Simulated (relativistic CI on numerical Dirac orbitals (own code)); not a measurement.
Radial Dirac CI calculation of Lv3+.

Command:

```sh
python run_levels.py task.json out
```

Input:

```
atom Lv  Z=116  charge=3  electrons=113
nucleus A=293  rms_radius_fm=6.1226
hamiltonian dirac-coulomb  breit=on  qed=on  c_scale=1
orbitals kli  potential=per-configuration
slater_scale 5
correlation none
mixing on
grid step=0.0125 r_max=98.4
scf mixing=0.4 start=green max_iterations=59 tolerance=2e-08 node_fill=0.05
configurations
  [Rn] 5f14 6d10 7s2 7p
  [Rn] 5f14 6d10 7s2 7d
  [Rn] 5f14 6d10 7s 7p2
  [Rn] 5f14 6d10 7s2 8s
  [Rn] 5f14 6d10 7s2 7f
end
```

Output:

```
SCF 1: [Rn] 5f14 6d10 7s2 7p
 iter      energy (Ha)   residual   last orbital (Ha)
    1    -52113.243315   3.86e+00     -1.90284
    2    -52193.122277   1.79e+00     -1.28345
    3    -52203.190928   5.82e-01     -1.11688
    4    -52204.427106   1.46e-01     -1.12203
    5    -52204.464452   3.77e-02     -1.10637
    6    -52204.466589   1.24e-02     -1.09836
    7    -52204.471867   8.67e-03     -1.10180
    8    -52204.470235   7.95e-04     -1.10052
    9    -52204.470113   5.17e-05     -1.10031
   10    -52204.470099   7.10e-06     -1.10030
   11    -52204.470100   6.27e-07     -1.10030
   12    -52204.470100   5.99e-08     -1.10030
   13    -52204.470100   8.72e-10     -1.10030
SCF 2: [Rn] 5f14 6d10 7s2 7d
 iter      energy (Ha)   residual   last orbital (Ha)
    1    -52113.302326   3.86e+00     -1.07969
    2    -52192.584911   1.79e+00     -0.76197
    3    -52202.661754   5.82e-01     -0.68166
    4    -52203.893362   1.39e-01     -0.67679
    5    -52203.926070   3.60e-02     -0.67045
    6    -52203.928980   1.17e-02     -0.66646
    7    -52203.933344   6.23e-03     -0.66749
    8    -52203.932027   2.28e-04     -0.66707
    9    -52203.932127   7.89e-06     -0.66704
   10    -52203.932122   1.62e-05     -0.66704
   11    -52203.932126   1.24e-06     -0.66704
   12    -52203.932126   3.47e-08     -0.66704
   13    -52203.932126   2.48e-09     -0.66704
SCF 3: [Rn] 5f14 6d10 7s 7p2
 iter      energy (Ha)   residual   last orbital (Ha)
    1    -52113.089443   3.86e+00     -1.90284
    2    -52192.470570   1.79e+00     -1.28675
    3    -52202.538065   5.83e-01     -1.12436
    4    -52203.770518   1.42e-01     -1.13343
    5    -52203.805474   3.70e-02     -1.11808
    6    -52203.808204   1.23e-02     -1.11031
    7    -52203.813097   7.82e-03     -1.11383
    8    -52203.811648   5.62e-04     -1.11258
    9    -52203.811582   4.50e-05     -1.11241
   10    -52203.811569   7.42e-06     -1.11241
   11    -52203.811571   4.65e-07     -1.11241
   12    -52203.811571   4.17e-08     -1.11241
   13    -52203.811571   9.99e-10     -1.11241
SCF 4: [Rn] 5f14 6d10 7s2 8s
 iter      energy (Ha)   residual   last orbital (Ha)
    1    -52113.715110   3.86e+00     -1.08487
    2    -52192.641409   1.79e+00     -0.84772
    3    -52202.757233   5.78e-01     -0.77397
    4    -52203.979049   1.38e-01     -0.76898
    5    -52204.011473   3.41e-02     -0.76309
    6    -52204.013987   1.17e-02     -0.75957
    7    -52204.018085   4.32e-03     -0.76042
    8    -52204.017155   1.07e-04     -0.76016
    9    -52204.017208   5.27e-06     -0.76013
   10    -52204.017203   1.65e-05     -0.76013
   11    -52204.017207   8.62e-07     -0.76013
   12    -52204.017207   2.54e-08     -0.76013
   13    -52204.017207   1.76e-09     -0.76013
SCF 5: [Rn] 5f14 6d10 7s2 7f
 iter      energy (Ha)   residual   last orbital (Ha)
    1    -52113.578063   3.86e+00     -0.51918
    2    -52192.251233   1.79e+00     -0.41107
    3    -52202.373000   5.71e-01     -0.36263
    4    -52203.558900   1.40e-01     -0.36706
    5    -52203.607659   2.32e-02     -0.36118
    6    -52203.613151   8.17e-03     -0.36081
    7    -52203.616337   2.13e-03     -0.36120
    8    -52203.616884   1.58e-04     -0.36141
    9    -52203.616951   8.26e-05     -0.36139
   10    -52203.616944   8.82e-06     -0.36137
   11    -52203.616944   8.00e-07     -0.36137
   12    -52203.616944   1.44e-07     -0.36137
   13    -52203.616944   3.29e-08     -0.36137
   14    -52203.616944   3.08e-08     -0.36137
   15    -52203.616944   1.10e-08     -0.36137
orbital energies (Ha): 6s -8.0354  6p1/2 -6.4134  6p3/2 -4.1281  6d3/2 -2.1978  6d5/2 -1.9906  7s -1.8555  7p1/2 -1.4322  7p3/2 -1.1003
configuration averages (Ha): Dirac-Coulomb, Breit, QED
  7s2 7p                      -52204.470100   92.087770   64.570337
  7s2 7d                      -52203.932126   92.085866   64.569976
  7s 7p2                      -52203.811571   92.087172   64.567187
  7s2 8s                      -52204.017207   92.086432   64.570833
  7s2 7f                      -52203.616944   92.085437   64.569991
levels: no., configuration, term, J, E (cm-1), weight
   1 7s2 7p                 2P*  1/2              0.0  1.00
   2 7s 7p2                 4P   1/2          14165.4  0.91
   3 7s 7p2                 4P   3/2          65495.7  0.95
   4 7s2 7p                 2P*  3/2          78487.2  1.00
   5 7s 7p2                 4P   5/2         105857.7  0.56
   6 7s2 7d                 2D   3/2         139852.4  0.64
   7 7s2 8s                 2S   1/2         143213.6  0.96
   8 7s2 7d                 2D   5/2         159242.3  0.58
   9 7s 7p2                 2D   3/2         214259.7  0.56
  10 7s2 7f                 2F*  7/2         238944.5  1.00
  11 7s2 7f                 2F*  5/2         239033.4  1.00
  12 7s 7p2                 2P   1/2         249102.8  0.57
  13 7s 7p2                 2D   5/2         275900.5  0.73
  14 7s 7p2                 2P   3/2         357431.9  0.90
lowest total energy -52048.050403 Ha
end: converged
```

Against the reference input this run has: Slater scale 5. The reference run ends at -52048.050403 Ha with Breit and QED terms. The iteration limit was 59 against 150. This setting is bad on purpose; its numbers may not be properties of the ion.

With so few configurations and no correlation, terms lie too far apart (by 10 to 50 % or more near neutrality), their order can be wrong, and levels of other configurations are missing.
